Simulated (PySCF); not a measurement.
Non-relativistic, in vacuum, one computed conformer, equivalent nuclei averaged. GFN2-xTB structure; GIAO PBE0/pcSseg-1 shieldings; PySCF 2.14.

References, each an isolated molecule treated in the same way: TMS for ¹H (σref 31.72), ¹³C (σref 186.93). Shifts are as computed. Against solution values, carbons near 30 ppm lie about +3 ppm off and those near 130 ppm about +5 ppm. Of 1211 compounds with measured shifts, 218 miss one by over three times the rms of a fit or turn the order of signals round; such compounds aren't used in these exercises. OH and NH positions are gas-phase values without hydrogen bonding to other molecules.

(1) Order these molecules by the shift of their most deshielded carbon-bound hydrogen, lowest δ first.
A. C=C/C=C\c1ccncc1
B. C#C/C(C#N)=C/CC(=C)C
C. [H]\N=C/C1=C/C=C\C=C/C=C\1

(2) Order these molecules by the shift of their most shielded carbon, lowest δ first.
A. C=C/C=C\c1ccncc1
B. C#C/C(C#N)=C/CC(=C)C
C. [H]\N=C/C1=C/C=C\C=C/C=C\1

(3) How many ¹³C and ¹H signals does each give (equivalence by symmetry and fast rotation, but not about amide C–N or C=N bonds)? `[H]\N=C/C1=C/C=C\C=C/C=C\1`, `C=C/C=C/c1ccccn1`, `C#C/C(C#N)=C/CC(=C)C`, `C=C/C=C\c1ccncc1`

## Answers

(1) B (6.93 ppm, hydrogen on an alkene CH), C (8.08 ppm, hydrogen on a C=N carbon), A (9.00 ppm, hydrogen on an aromatic CH next to a ring nitrogen).

(2) B (25.1 ppm, allylic methyl carbon), A (128.6 ppm, aromatic CH), C (137.7 ppm, alkene CH).

(3) [H]\N=C/C1=C/C=C\C=C/C=C\1: 9 C, 9 H; C=C/C=C/c1ccccn1: 9 C, 9 H; C#C/C(C#N)=C/CC(=C)C: 9 C, 6 H; C=C/C=C\c1ccncc1: 7 C, 7 H.

Run times: 4 timed runs behind this (PBE0/pcSseg-1 NMR shielding; inputs of 19 atoms) needed 29 to 52 s of wall time each, on one thread (processor not recorded).
